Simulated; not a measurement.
Results of a calculation; reference values are marked as such.
All-electron atom: P in [Ne] 3s2 3p2 3d1 (not the ground configuration).

Code: a radial shooting solver on a logarithmic mesh with Libxc functionals. Model: scalar-relativistic Kohn-Sham, Wu-Cohen GGA, spin-polarised, spherical densities, point nucleus; open shells are filled with parallel spins first.

Energy parts (eV):
total: -9290.400
kinetic: 9320.085
electron-nucleus: -22099.149
Hartree: 4103.918
exchange-correlation: -615.254

Orbitals (lengths in bohr, moments of r in powers of bohr):
| orbital | occ. | eigenvalue (eV) | <r^4> | <r^2> |
|---|---|---|---|---|
| 1s up | 1 | -2088.618 | 0.0005414 | 0.01447 |
| 1s down | 1 | -2088.376 | 0.0005413 | 0.01447 |
| 2s up | 1 | -179.2244 | 0.1914 | 0.3229 |
| 2s down | 1 | -178.9434 | 0.1901 | 0.3222 |
| 2p up | 3 | -130.0853 | 0.1923 | 0.2958 |
| 2p down | 3 | -129.7243 | 0.1902 | 0.2948 |
| 3s up | 1 | -19.1180 | 24.80 | 3.879 |
| 3s down | 1 | -16.8129 | 25.40 | 3.892 |
| 3p up | 2 | -10.1607 | 54.54 | 5.522 |
| 3p down | 0 | -7.8842 | 61.04 | 5.756 |
| 4s up | 0 | -2.0318 | 3431 | 46.19 |
| 4p up | 0 | -0.9986 | 11560 | 85.11 |
| 3d up | 1 | -0.6314 | 8589 | 60.79 |

The highest occupied level is 3d up at -0.631 eV. The configuration is held as typed, so some empty levels lie below it. Summed over all electrons, <r^2> = 82.05 bohr^2, which gives a Langevin (diamagnetic) susceptibility term of -65 x 10^-6 cm^3/mol. Spin moment in Bohr magnetons: 3. The density falls to 0.001 e/bohr^3 at r = 4.20 bohr.

The run behind this needed 0.2 s of wall time on one thread (processor not recorded).
